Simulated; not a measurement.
Reactions of C$_{2}$H$_{8}$OSi$_{2}$ (`OC([SiH3])=C[SiH3]`).

Program: an electronic-structure code. Geometries: PBE0-D4/def2-TZVP. ΔE: electronic, gas phase. CCSD(T)/CBS adds triple-zeta CCSD(T) − MP2 to the extrapolated MP2 energy (def2 sets, frozen cores). This one scheme is used for every species. Double bonds are as drawn, so ΔE can hold a change between cis and trans. Functionals use def2-TZVPP. For Ga, Se outer-core shells are correlated without core-valence functions, which leaves a few kJ/mol of doubt a bond. Scalar relativity is left out up to krypton. One conformer a species, not always the lowest.

```
                                                                         reaction  CCSD(T)/CBS(def2) (kJ/mol)
                              `O/C([SiH3])=C/[SiH3]` + H₂ → `C=C(O)[SiH3]` + SiH₄                         -13
              `O/C([SiH3])=C/[SiH3]` + `C[SeH]` → `[SiH3]C[SeH]` + `O/C=C/[SiH3]`                           ?
                                      `O/C([SiH3])=C/[SiH3]` → `[SiH3]C[SiH]1CO1`                         -74
              `O/C([SiH3])=C/[SiH3]` + `CB(N)O` → `CB(N)O[SiH3]` + `C=C(O)[SiH3]`                         -83
`O/C([SiH3])=C/[SiH3]` + `[CH3][GaH][SH]` → `[SiH3][GaH][SH]` + `C/C=C(\O)[SiH3]`                           ?
                               `O/C([SiH3])=C/[SiH3]` → `O/C=C/[SiH3]` + `[SiH2]`                         220
                    `O/C([SiH3])=C/[SiH3]` + `NBS` → `[SiH3]NBS` + `O/C=C/[SiH3]`                         -60
                                    `O/C([SiH3])=C/[SiH3]` → `O/C=C/[SiH2][SiH3]`                         -12
                                     `O/C([SiH3])=C/[SiH3]` → `COC1[SiH2][SiH2]1`                           ?
                     `O/C([SiH3])=C/[SiH3]` + HCl → `[SiH3]/C=C(\[SiH3])Cl` + H₂O                         -12
```

(1) Fill in the missing values. (Best estimate.)

Largest T1 diagnostic: 0.014, for `[SiH2]`.

Answers

(1) Computed: `O/C([SiH3])=C/[SiH3]` + `C[SeH]` → `[SiH3]C[SeH]` + `O/C=C/[SiH3]`: -15.5 kJ/mol; `O/C([SiH3])=C/[SiH3]` + `[CH3][GaH][SH]` → `[SiH3][GaH][SH]` + `C/C=C(\O)[SiH3]`: +12.4 kJ/mol; `O/C([SiH3])=C/[SiH3]` → `COC1[SiH2][SiH2]1`: +121.3 kJ/mol.

Wall times of runs on species here (2 to 13 atoms): PBE0-D4/def2-TZVPP single point (21 runs), 0.05 to 6.5 s each on 2 to 4 threads; PBE0-D4/def2-TZVP relaxation (21 runs), 0.15 to 94 s each on 2 to 4 threads; CCSD(T)/def2-TZVPP single point (21 runs), 0.1 s to 4.2 min each on 2 to 4 threads, plus one NVIDIA H100 GPU for one of the runs; PBE0-D4/def2-TZVP vibrational analysis (17 runs), 0.15 s to 3 min each on 2 to 4 threads. They ran on various AMD EPYC, Arm Neoverse and Intel Xeon processors (where recorded). Some hosts and some GPUs were shared, and the program was a development build.
